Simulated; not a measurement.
Results of a calculation; reference values are marked as such.
The mean radii <r> (bohr) of the occupied orbitals of an atom or ion are listed with their occupations. Code: a radial shooting solver on a logarithmic mesh with Libxc functionals. Model: scalar-relativistic Kohn-Sham, LDA (Slater exchange, Perdew-Zunger correlation), spin-unpolarised, spherical densities, point nucleus.

| orbital | occ. | <r> |
|---|---|---|
| 1s | 2 | 0.01554 |
| 2s | 2 | 0.06539 |
| 2p | 6 | 0.05969 |
| 3s | 2 | 0.1688 |
| 3p | 6 | 0.1712 |
| 3d | 10 | 0.1552 |
| 4s | 2 | 0.3703 |
| 4p | 6 | 0.3957 |
| 4d | 10 | 0.4145 |
| 4f | 14 | 0.4290 |
| 5s | 2 | 0.8083 |
| 5p | 6 | 0.9199 |
| 5d | 10 | 1.169 |
| 6s | 2 | 1.968 |
| 6p | 2 | 2.469 |

Name the element and its charge.

Answer. Z = 84, polonium, charge +2: Po2+ in [Hg] 6p2. The 1s radius gives Z: for a bare nucleus <r> = (2 gamma + 1)/(2Z) with gamma = sqrt(1 - (Z/c)^2), 0.01536 bohr for Z = 84, and screening makes it slightly larger (0.01554 here). The occupations add up to 82, and the charge is Z minus that.

Run time: the calculation behind this needed 0.13 s on one thread (processor not recorded).
